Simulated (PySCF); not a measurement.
# Magnetisability: `c1(Cl)nc(=O)c1=O`, C$_{3}$ClNO$_{2}$

Geometry (Å), atoms numbered from 1 in this order:
```xyz
7

O    -2.2301   -0.6123    0.1037
C    -1.0705   -0.4005    0.0515
N     0.0792   -1.2645    0.0452
C     0.9225   -0.2718   -0.0283
Cl    2.5721   -0.3079   -0.0862
C    -0.1226    0.8399   -0.0347
O    -0.1473    2.0221   -0.0783
```

Level of theory: PySCF 2.14.0, GIAO PBE0/aug-pcSseg-1 magnetisability, rotational g tensor and spin-rotation constants, non-relativistic, gas phase. Geometry: GFN2-xTB.

Question: What are the magnetisability and the molar susceptibility?

Answer: Isotropic -636 × 10⁻³⁰ J/T², or -38.3 × 10⁻⁶ cm³/mol; principal values -1014, -487, -408 × 10⁻³⁰ J/T², anisotropy 571 × 10⁻³⁰ J/T² (root of half the summed squared differences of the principal values). The susceptibility is in cgs units.

Question: Split it along the inertial axes a, b, c into diamagnetic and paramagnetic parts about the centre of mass, with the quadrupole moment.

Answer: 
| axis | χ (10⁻⁶ cm³/mol) | diamagnetic (10⁻⁶ cm³/mol) | paramagnetic (10⁻⁶ cm³/mol) | summed x² of all electrons (Å²) | quadrupole Θ (D Å) |
| --- | --- | --- | --- | --- | --- |
| a | -26.7 | -313.0 | 286.3 | 165.3 | -0.47 |
| b | -27.1 | -738.7 | 711.6 | 65.0 | -7.47 |
| c | -61.1 | -976.9 | 915.8 | 8.8 | +7.94 |

Anisotropies 2χaa − χbb − χcc = +34.7 and 2χbb − χaa − χcc = +33.5 × 10⁻⁶ cm³/mol. Θ is traceless in Buckingham's convention.

Question: And the rotational g tensor?

Answer: 
```tsv
axis	rotational constant (GHz)	g	nuclear part	electronic part
a	4.6792	-0.1257	0.5036	-0.6293
b	1.6038	-0.0397	0.4965	-0.5362
c	1.1944	-0.0156	0.4983	-0.5139
```
Asymmetric top; isotopes 12C, 35Cl, 14N, 16O; no vibrational averaging.

Cost: the PySCF run behind this (7 atoms in its input) needed 21 s (wall time) on one thread of Arm Neoverse V1, with a peak memory of 0.74 GiB. The host was shared with other jobs.
